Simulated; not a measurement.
Reactions of C$_{3}$H$_{10}$SSi (`CC(C)([SiH3])S`).

Isolated molecules relaxed with PBE0-D4/def2-TZVP; ΔE leaves out vibrations. CCSD(T)/CBS is the MP2 limit (def2-TZVPP, def2-QZVPP) plus CCSD(T) − MP2 in def2-TZVPP, frozen cores. Double bonds are as drawn, so ΔE can hold a change between cis and trans. def2 core potentials past Kr. For In outer-core shells are correlated without core-valence functions, which leaves a few kJ/mol of doubt a bond. Each species was taken in one conformer, which may not be the lowest.

Q: Order these by ΔE at CCSD(T)/CBS, lowest first. (An estimate is asked.)
A. `CC(C)([SiH3])S` + `BSC=O` → `O=CSB[SiH3]` + `CC(C)S`
B. `CC(C)([SiH3])S` + `[CH3][In]([OH])[F]` → `[CH3][In]([F])[O][SiH3]` + `CC(C)S`
C. `CC(C)([SiH3])S` + `N=C=C(O)F` → `OC(F)=C=N[SiH3]` + `CC(C)S`
D. `CC(C)([SiH3])S` + `C/C=C/N` → `C/C([SiH3])=C\N` + `CC(C)S`

A: B (-1.25 eV), C (-0.64 eV), D (-0.26 eV), A (+0.05 eV).

Largest T1 diagnostic: 0.018, for `BSC=O`.

Wall-clock times of runs on species here: PBE0-D4/def2-TZVP vibrational analysis (6 runs), 78 s to 3.1 min each. They ran on 2 to 4 threads of Arm Neoverse V1 (where recorded), plus one NVIDIA H100 GPU for one of the runs. Some shared hosts and GPUs; development build.
